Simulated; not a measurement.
Species: Sb. Configuration: [Kr] 4d10 5s1.5 5p3.5 (fractional occupations, a model configuration).

Method: scalar-relativistic Kohn-Sham, RPBE, spin-polarised, spherical densities, point nucleus; open shells are filled with parallel spins first (spin-orbit coupling, left out, can overturn this in heavy ions); computed with a radial shooting solver on a logarithmic mesh with Libxc functionals.

Energy parts (eV):
part                       energy
total                 -176375.857
kinetic                184474.804
electron-nucleus      -426543.014
Hartree                 70331.454
exchange-correlation    -4639.102

Orbitals (lengths in bohr, moments of r in powers of bohr; <r^-3> diverges for s and p1/2; r(max) is where P^2 peaks; r(90%) holds 90 % of the orbital's charge):
orbital  occ.  eigenvalue (eV)   r(max)  <r^-3>  r(90%)
1s up       1        -30307.90  0.01835       -  0.0511
1s down     1        -30307.83  0.01835       -  0.0511
2s up       1        -4612.380   0.1037       -   0.189
2s down     1        -4612.352   0.1037       -   0.189
2p up       3        -4140.222  0.08305    5036   0.174
2p down     3        -4140.170  0.08306    5036   0.174
3s up       1        -904.7345   0.2999       -   0.486
3s down     1        -904.6727   0.2999       -   0.486
3p up       3        -750.8625   0.2934   942.8   0.494
3p down     3        -750.7931   0.2934   942.9   0.493
3d up       5        -516.3039   0.2443   129.8   0.481
3d down     5        -516.2399   0.2443   129.8   0.481
4s up       1        -149.4086   0.7228       -    1.14
4s down     1        -149.2726   0.7230       -    1.14
4p up       3        -102.3453   0.7626   174.1    1.25
4p down     3        -102.2000   0.7628   174.2    1.25
4d up       5         -34.0959   0.8472   16.88    1.60
4d down     5         -33.7712   0.8468   17.07    1.58
5s up       1         -13.8851    1.908       -    3.26
5s down   0.5         -11.7697    1.875       -    3.28
5p up       3          -5.7863    2.328   12.86    4.27
5p down   0.5          -3.7221    2.333   11.93    4.72

The highest occupied level is 5p down at -3.722 eV. Summed over all electrons, <r^2> = 62.65 bohr^2, which gives a Langevin (diamagnetic) susceptibility term of -49.6 x 10^-6 cm^3/mol.

The calculation behind this needed 0.38 s on one thread (processor not recorded).
